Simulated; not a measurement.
Results of a calculation; reference values are marked as such.
Cr4+, 20 electrons, occupied as [Ar] 3d2.

Code: a radial shooting solver on a logarithmic mesh with Libxc functionals. Model: Dirac Kohn-Sham, BLYP, spin-unpolarised, spherical densities, finite nucleus; open shells fill j = l - 1/2 first; Fermi nuclear charge, rms radius 3.6452 fm.

Energy parts (hartree):
| part | energy |
|---|---|
| total | -1047.08850 |
| kinetic | 1059.59429 |
| electron-nucleus | -2455.58683 |
| Hartree | 396.10083 |
| exchange-correlation | -47.19679 |

Orbitals (lengths in bohr, moments of r in powers of bohr; r(max) is where P^2 peaks; r(90%) holds 90 % of the orbital's charge):
| orbital | occ. | eigenvalue (hartree) | r(90%) | r(max) |
|---|---|---|---|---|
| 1s1/2 | 2 | -218.4086 | 0.113 | 0.04160 |
| 2s1/2 | 2 | -26.82864 | 0.455 | 0.2436 |
| 2p1/2 | 2 | -23.13170 | 0.424 | 0.1961 |
| 2p3/2 | 4 | -22.81388 | 0.428 | 0.1984 |
| 3s1/2 | 2 | -4.86898 | 1.30 | 0.7674 |
| 3p1/2 | 2 | -3.82287 | 1.39 | 0.7779 |
| 3p3/2 | 4 | -3.78146 | 1.40 | 0.7842 |
| 3d3/2 | 2 | -2.13212 | 1.68 | 0.7616 |
| 3d5/2 | 0 | -2.12746 | 1.68 | 0.7634 |

The highest occupied level is 3d3/2 at -58.018 eV. The electron density at the nucleus is 1.144e+04 e/bohr^3. For comparison, the ionisation energy in NIST's Atomic Spectra Database is 69.46 eV (semi-empirical). In exact Kohn-Sham theory the highest level is minus the ionisation energy, but local and semilocal functionals leave it too shallow, through self-interaction and a potential that decays too fast; potentials with the right tail come closer.

Beside tabulated values, note that spin-unpolarised runs miss the spin-polarisation part of the exchange energy of open shells.

Cost: the calculation behind this took 0.11 s of wall time on one thread (processor not recorded).
